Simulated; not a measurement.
**A family of molecules: the HOMO–LUMO gap**

One atom is swapped for its congeners: C5H12O4 (tetramethoxymethane) `COC(OC)(OC)OC`; C4H12O4Si (tetramethyl orthosilicate (TMOS)) `CO[Si](OC)(OC)OC`; C4H12GeO4 `C[O][Ge]([O]C)([O]C)[O]C`; C4H12O4Sn `C[O][Sn]([O]C)([O]C)[O]C`. All are singlets with charge 0.

Shapes, held fixed at every level: PBE0-D4/def2-TZVP. Flexible molecules stand in one conformer, not always the lowest. Programs: an electronic-structure code. Values in eV.

```json
{"level": "PBE-D4/def2-TZVPP", "C5H12O4": "7.00", "C4H12O4Si": "6.72", "C4H12GeO4": "5.63", "C4H12O4Sn": "3.99"}
{"level": "r2SCAN-D4/def2-TZVPP", "C5H12O4": "8.10", "C4H12O4Si": "7.65", "C4H12GeO4": "6.37", "C4H12O4Sn": "4.57"}
{"level": "B3LYP-D4/def2-TZVPP", "C5H12O4": "8.88", "C4H12O4Si": "8.65", "C4H12GeO4": "7.79", "C4H12O4Sn": "6.07"}
{"level": "BHLYP-D4/def2-TZVPP", "C5H12O4": "11.68", "C4H12O4Si": "11.47", "C4H12GeO4": "10.96", "C4H12O4Sn": "9.24"}
{"level": "PBE0-D4/def2-TZVPP", "C5H12O4": "9.47", "C4H12O4Si": "9.22", "C4H12GeO4": "8.37", "C4H12O4Sn": "6.65"}
{"level": "wB97X-V/def2-TZVPP", "C5H12O4": "13.80", "C4H12O4Si": "13.60", "C4H12GeO4": "13.01", "C4H12O4Sn": "11.33"}
```

At wB97X-V/def2-TZVPP the HOMO–LUMO gap falls at every step, from 13.80 to 11.33 eV. Every level shows the same order. For atoms past krypton def2 sets carry core potentials with scalar relativity. Relativity is left out for Ge unless named. Orbital gaps aren't excitation energies, and the LUMO depends on the basis.

Timing: 24 timed runs behind this (inputs of 21 atoms) needed 2.4 to 14 s of wall time each (median 5.8 s), on one NVIDIA H100 GPU, with 4 threads of AMD EPYC 7R13. For example: BHLYP-D4/def2-TZVPP single point (4 runs), 2.4 to 9.5 s each; B3LYP-D4/def2-TZVPP single point (4 runs), 3.3 to 10 s each. This isn't a like-for-like benchmark. The hosts and some GPUs were shared, so the times are rough. The program was a development build.
